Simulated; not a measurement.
One start relaxed at several levels (unnamed code in def2-TZVP; correlated levels with the program's default frozen cores; the program runs unrestricted): NaF, multiplicity 3.

```xyz
2

Na    -0.4657    -0.3614    -0.6484
F      0.4657     0.3614     0.6484
```
Charge 0, spin multiplicity 3.

CCSD(T) started from a stationary point reached with PBE0/def2-TZVP. Bonds are judged by distance (1.2 times the sum of covalent radii, 1.32 for bridging hydrogen, 1.5 where pieces are held stiffly; atoms across a flat four-ring of two O, N, S or halogen bridges, and doubly bridged s-block atoms, are not joined).

The multiplicity alone is fixed; the levels may sit in different spatial states.

| level | first stationary point | lowering from it (kcal/mol) | final structure | point group | lowest mode (cm⁻¹) | rough cost (core-s, shared machine) |
|---|---|---|---|---|---|---|
| PBE | minimum of the loosely bound pieces | 0.0 | complex of Na + F (closest contact Na···F 3.6 Å), [F].[Na] | C∞v | 28 | 30 |
| r2SCAN | shallow minimum of a very loose contact (lowest mode 28 cm⁻¹) | 0.0 | separated Na + F (closest contact Na···F 4.1 Å), [F].[Na] | C∞v | 28 | 60 |
| B3LYP (VWN5) | shallow minimum of a very loose contact (lowest mode 12 cm⁻¹) | 0.0 | separated Na + F (closest contact Na···F 4.4 Å), [F].[Na] | C∞v | 12 | 30 |
| PBE0 | shallow minimum of a very loose contact (lowest mode 17 cm⁻¹) | 0.0 | separated Na + F (closest contact Na···F 4.2 Å), [F].[Na] | C∞v | 17 | 30 |
| CCSD(T) | shallow minimum of a very loose contact (lowest mode 8 cm⁻¹) | 0.0 | separated Na + F (closest contact Na···F 5.5 Å), [F].[Na] | C∞v | 8 | 1000 (from a pre-relaxed start) |

Which piece holds the spin is not read from the run. Distances between the pieces and their soft modes are only loosely converged.
PBE: At this level the state lies 112.2 kcal/mol above the end found at multiplicity 1.
PBE, r2SCAN, B3LYP (VWN5), PBE0: At the end point <S²> = 2.00.
r2SCAN: At this level the state lies 109.9 kcal/mol above the end found at multiplicity 1.
B3LYP (VWN5): At this level the state lies 108.3 kcal/mol above the end found at multiplicity 1.
PBE0: At this level the state lies 105.4 kcal/mol above the end found at multiplicity 1.
CCSD(T): At this level the state lies 106.8 kcal/mol above the end found at multiplicity 1.
CCSD(T): At the end point <S²> of the reference = 2.00.
CCSD(T): Frozen core orbitals: 2, fewer than the noble-gas cores hold.
